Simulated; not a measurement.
Reactions of CH6Cl2SSi2 (`C[SiH](Cl)S[SiH2]Cl`).

Computed with an electronic-structure code on PBE0-D4/def2-TZVP structures; ΔE is electronic, products minus reactants. CCSD(T)/CBS is the MP2 limit (def2-TZVPP, def2-QZVPP) plus CCSD(T) − MP2 in def2-TZVPP, frozen cores. This one scheme is used for every species, atoms too. Double bonds are as drawn, so ΔE can hold a change between cis and trans. No spin–orbit coupling; open shells (•) take unrestricted orbitals. Spin–orbit coupling would lower the free atoms: a little for C, Cl, S, Si. Each species was taken in one conformer, which may not be the lowest.

(1) Order these by ΔE at CCSD(T)/CBS, lowest first. (Best estimate.)
A. `C[SiH](Cl)S[SiH2]Cl` → C• + 2 Cl• + 6 H• + S• + 2 Si•
B. `C[SiH](Cl)S[SiH2]Cl` → `C[Si]Cl` + `S[SiH2]Cl`
C. `C[SiH](Cl)S[SiH2]Cl` + HCl → `Cl[SiH2]S[SiH](Cl)Cl` + CH₄
D. `C[SiH](Cl)S[SiH2]Cl` + `CC[SiH](O)F` → `C[SiH2]S[SiH](C)Cl` + `O[SiH](F)CCl`
E. `C[SiH](Cl)S[SiH2]Cl` + `[AlH2][SiH2]Cl` → `C[SiH]([AlH2])Cl` + `Cl[SiH2]S[SiH2]Cl`
F. `C[SiH](Cl)S[SiH2]Cl` + H₂O → `C[SiH](O)Cl` + `S[SiH2]Cl`
G. `C[SiH](Cl)S[SiH2]Cl` + `C=C/C=C\C` → `C=C[SiH](Cl)S[SiH2]Cl` + `C/C=C\C`
H. `C[SiH](Cl)S[SiH2]Cl` + `CC#C[SiH2]C` → `CC#C[SiH2]Cl` + `C[SiH2]S[SiH](C)Cl`

Largest T1 diagnostic: 0.012, for `C[Si]Cl`.

Answers

(1) C (-87.7 kJ/mol), F (-29.7 kJ/mol), H (-2.7 kJ/mol), E (+10.7 kJ/mol), G (+26.4 kJ/mol), D (+113.7 kJ/mol), B (+264.9 kJ/mol), A (+4076.8 kJ/mol).

Wall times of runs on species here (2 to 13 atoms): CCSD(T)/def2-QZVPP single point (3 runs), 0.95 to 4.8 s each on 2 threads; PBE0-D4/def2-TZVP vibrational analysis (12 runs), 0.8 s to 3.5 min each on 2 to 4 threads. They ran on Arm Neoverse V1 or Arm Neoverse V2 (where recorded). Some hosts were shared, so the times are rough. The program was a development build.
